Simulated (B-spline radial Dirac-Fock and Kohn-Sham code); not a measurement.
**Form factor and incoherent scattering function of Sg⁹⁶⁺**

System: seaborgium as Sg⁹⁶⁺ in the configuration 1s2 2s2 2p6 (predicted ground configuration).

The computed values come from a B-spline atomic structure program: Dirac-Fock orbitals of the configuration average with a finite nucleus. f₀ is the Fourier transform of the spherical electron density, S the Waller-Hartree incoherent function, and s = sin θ/λ.

| s (Å⁻¹) | f₀ | S |
| --- | --- | --- |
| 0 | 10.000 | 0.000 |
| 0.05 | 10.000 | 0.000 |
| 0.1 | 9.999 | 0.002 |
| 0.15 | 9.997 | 0.004 |
| 0.2 | 9.994 | 0.007 |
| 0.25 | 9.991 | 0.011 |
| 0.3 | 9.988 | 0.015 |
| 0.35 | 9.983 | 0.021 |
| 0.4 | 9.978 | 0.027 |
| 0.45 | 9.972 | 0.034 |
| 0.5 | 9.965 | 0.042 |
| 0.6 | 9.950 | 0.060 |
| 0.7 | 9.932 | 0.082 |
| 0.8 | 9.912 | 0.107 |
| 0.9 | 9.889 | 0.135 |
| 1 | 9.863 | 0.166 |
| 1.1 | 9.834 | 0.201 |
| 1.2 | 9.803 | 0.238 |
| 1.4 | 9.733 | 0.322 |
| 1.6 | 9.654 | 0.416 |
| 1.8 | 9.565 | 0.522 |
| 2 | 9.467 | 0.637 |
| 2.5 | 9.185 | 0.965 |
| 3 | 8.858 | 1.338 |
| 3.5 | 8.493 | 1.746 |
| 4 | 8.099 | 2.174 |
| 5 | 7.260 | 3.055 |
| 6 | 6.406 | 3.913 |

f₀ starts at the number of electrons, 10. The sum of ⟨r²⟩ over the electrons is 0.01882 bohr².
